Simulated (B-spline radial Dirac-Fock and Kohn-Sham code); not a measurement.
## Ionisation of each subshell: Pu⁶⁸⁺

System: plutonium as Pu⁶⁸⁺, configuration 1s2 2s2 2p6 3s2 3p6 3d8; nuclear rms radius 5.8948 fm (A = 244).

Input of the calculation (task.json; shells as n, l, electrons):

```json
{"items": [{
  "Z": 94,
  "q": 68,
  "cfg": [[1, 0, 2], [2, 0, 2], [2, 1, 6], [3, 0, 2], [3, 1, 6], [3, 2, 8]],
  "A": 244,
  "rrms": 5.8948,
  "do": ["binding"]
}]}
```

Run with: `python xray_run.py task.json out`

Model: Dirac-Fock ΔSCF + Breit + QED. Program: a radial atomic solver. Electron correlation is not included. Energies are counted from the vacuum level.

All terms are in eV, carry their sign (relaxation lowers the binding energy) and add up to the binding energy; ⟨r⟩ is the mean radius of the orbital in the initial state.

```csv
subshell,−ε (Koopmans),relaxation,Breit,self-energy,vacuum polarisation,binding energy,⟨r⟩ (bohr)
K,127504.9,-55.47,-514.79,-373.31,96.10,126657.4,0.013
L1,27978.0,-18.35,-65.89,-62.64,15.57,27846.6,0.054
L2,27169.1,-23.09,-107.93,-6.51,2.03,27033.6,0.044
L3,22868.6,-17.98,-56.75,-6.16,-0.39,22787.3,0.054
M1,10331.2,-2.77,-15.33,-15.75,3.90,10301.2,0.139
M2,9980.6,-3.50,-24.78,-2.25,0.60,9950.6,0.130
M3,8907.5,-2.50,-12.74,-1.97,-0.10,8890.1,0.146
"M4,5",8277.5,-3.50,-9.15,0.32,-0.11,8265.1,0.130
```

For the deepest level, K (1s), the Breit terms make up -0.406 % of the binding energy, QED -0.219 % and orbital relaxation -0.044 %.

Going to the tabulated ground configuration of the next ion removes an electron from M4,5 (3d), computed at 8265.1 eV. NIST lists 8170 ± 50 eV as the ionisation energy of this species (theoretical), -95.07 eV from the computed value. Where a p, d or f shell is open in either ion the computed value averages over both j values and all terms, while the table refers to the lowest levels; that difference holds spin-orbit splitting (largest in heavy or highly charged ions), term energies where several electrons share open shells, and correlation, and it can reach 10 % or more.
